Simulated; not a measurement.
Start from `[NH2][AlH][C](=O)O[SiH3]` and change one atom or group to get `O=C([SiH3])O[SiH3]`.

PBE0-D4/def2-TZVP geometries, multiplicity 1. Each molecule was computed in one conformer, which needn't be the lowest.

| property | `[NH2][AlH][C](=O)O[SiH3]` |
| --- | --- |
| HOMO energy (PBE/def2-TZVPP) / eV | -6.09 |
| HOMO energy (PBE0/def2-TZVPP) / eV | -7.54 |
| LUMO energy (B3LYP/def2-TZVPP) / eV | -1.78 |
| LUMO energy (PBE0/def2-TZVPP) / eV | -1.57 |
| size of the dipole moment (PBE/def2-TZVPP) / D | 2.73 |
| size of the dipole moment (B3LYP/def2-TZVPP) / D | 2.74 |

Task: What does the change do to each property? (Best estimate.)

Result: the program gave:
```
                                        property  `O=C([SiH3])O[SiH3]`  shift
               HOMO energy (PBE/def2-TZVPP) / eV                 -6.60  -0.51
              HOMO energy (PBE0/def2-TZVPP) / eV                 -8.08  -0.54
             LUMO energy (B3LYP/def2-TZVPP) / eV                 -1.26   0.52
              LUMO energy (PBE0/def2-TZVPP) / eV                 -1.02   0.55
  size of the dipole moment (PBE/def2-TZVPP) / D                  1.32  -1.41
size of the dipole moment (B3LYP/def2-TZVPP) / D                  1.44  -1.30
```

With PBE0 the HOMO falls by 0.54 eV and the LUMO rises by 0.55 eV, so the gap widens by about 1.09 eV. PBE moves the HOMO by -0.51 eV and ωB97M-V by -0.55 eV. Dipoles are sizes alone; their direction can turn.

B3LYP here is the variant with VWN-RPA as its local correlation; programs differ in this.

Positive LUMOs are unbound, so they and the gaps depend on the basis.

Wall times of runs on species here (11 to 12 atoms): PBE0-D4/def2-TZVPP single point (2 runs), 3.4 to 4.6 s each; wB97M-V/def2-TZVPP single point (2 runs), 13 to 17 s each; PBE0-D4/def2-TZVP relaxation (2 runs), 30 to 39 s each. They ran on 4 threads of Arm Neoverse V1. The hosts were shared, so the times are rough. The program was a development build.
